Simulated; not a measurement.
Rg, configuration [Rn] 5f14 6d9 7s1 7d1 (a chosen configuration; the ground configuration is not known). Calculated with a radial shooting solver on a logarithmic mesh with Libxc functionals: scalar-relativistic Kohn-Sham, PBE, spin-unpolarised, spherical densities, finite nucleus; Fermi nuclear charge, rms radius 6.05 fm (estimated from 0.836 A^(1/3) + 0.57 fm).

Radial electron density D(r) = 4 pi r^2 rho(r):

```
   r/bohr * D(r) (the largest magnitude, 232, reaches the edge; | marks zero)
 0.001873 |                         *
 0.002685 |                                 *
 0.003817 |                                      *
 0.005471 |                                        *
  0.00778 |                                      *
  0.01115 |                                  *
  0.01586 |                                    *
  0.02273 |                                               *
  0.03232 |                                                      *
  0.04632 |                                              *
  0.06639 |                                             *
   0.0944 |                                                      *
   0.1353 |                                       *
   0.1924 |                                        *
   0.2758 |                                *
   0.3921 |                *
    0.562 |                *
   0.7991 |        *
    1.145 |    *
    1.629 | *
    2.334 |*
    3.319 *
    4.758 *
    6.819 *
    9.697 *
     13.9 *
    19.76 *
    28.33 *
```

D(r) has 6 maxima, at r = 0.00538, 0.0315, 0.0914, 0.215, 0.498, 9.39 bohr, and minima at 0.0125, 0.0561, 0.156, 0.411, 5.58 bohr, inside which lie 1.78, 10.53, 30.22, 62.73, 110.07 electrons.

Time and hardware: the calculation behind this took 0.3 s on one thread (processor not recorded).
